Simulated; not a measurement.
Start from `[SiH3]OB(Cl)Br` and change one atom or group to get `CCB(Cl)Br`.

PBE0-D4/def2-TZVP geometries, multiplicity 1. Each molecule was computed in one conformer, which needn't be the lowest.

Scalar relativity is left out up to krypton.

```json
{"property": "LUMO energy (B3LYP/def2-TZVPP) / eV", "`[SiH3]OB(Cl)Br`": "-0.93"}
{"property": "HOMO energy (ωB97M-V/def2-TZVPP) / eV", "`[SiH3]OB(Cl)Br`": "-10.76"}
{"property": "HOMO–LUMO gap (PBE/def2-TZVPP) / eV", "`[SiH3]OB(Cl)Br`": "5.48"}
{"property": "LUMO energy (PBE0/def2-TZVPP) / eV", "`[SiH3]OB(Cl)Br`": "-0.75"}
{"property": "HOMO–LUMO gap (PBE0/def2-TZVPP) / eV", "`[SiH3]OB(Cl)Br`": "7.78"}
{"property": "HOMO energy (PBE0/def2-TZVPP) / eV", "`[SiH3]OB(Cl)Br`": "-8.53"}
```

**Question.** Give the same properties after the change, and the shifts. (Best estimate.)

**Answer.** Computed: 
| property | `CCB(Cl)Br` | shift |
| --- | --- | --- |
| LUMO energy (B3LYP/def2-TZVPP) / eV | -1.51 | -0.58 |
| HOMO energy (ωB97M-V/def2-TZVPP) / eV | -10.56 | 0.20 |
| HOMO–LUMO gap (PBE/def2-TZVPP) / eV | 4.76 | -0.72 |
| LUMO energy (PBE0/def2-TZVPP) / eV | -1.34 | -0.59 |
| HOMO–LUMO gap (PBE0/def2-TZVPP) / eV | 6.99 | -0.79 |
| HOMO energy (PBE0/def2-TZVPP) / eV | -8.33 | 0.20 |

With PBE0 the HOMO rises by 0.20 eV and the LUMO falls by 0.59 eV, so the gap narrows by about 0.79 eV. PBE moves the HOMO by 0.16 eV and ωB97M-V by 0.20 eV. The zero-point energy changes by 91.8 kJ/mol with +6 modes.

B3LYP here is the variant with VWN-RPA as its local correlation; programs differ in this.

Spin–orbit coupling is left out; it splits and shifts lone-pair levels of the heavy atoms by tenths of an eV.

Positive LUMOs are unbound, so they and the gaps depend on the basis.

Wall-clock times of runs on species here (8 to 10 atoms): PBE0-D4/def2-TZVPP single point (2 runs), 4 s each; B97M-V/def2-TZVPP single point (2 runs), 10 to 11 s each; wB97M-V/def2-TZVPP single point (2 runs), 13 to 14 s each; PBE0-D4/def2-TZVP relaxation (2 runs), 33 to 41 s each; PBE0-D4/def2-TZVP vibrational analysis (2 runs), 2.7 to 2.9 min each. They ran on 4 threads of Arm Neoverse V1 (where recorded). Some hosts were shared with other jobs. The program was a development build.
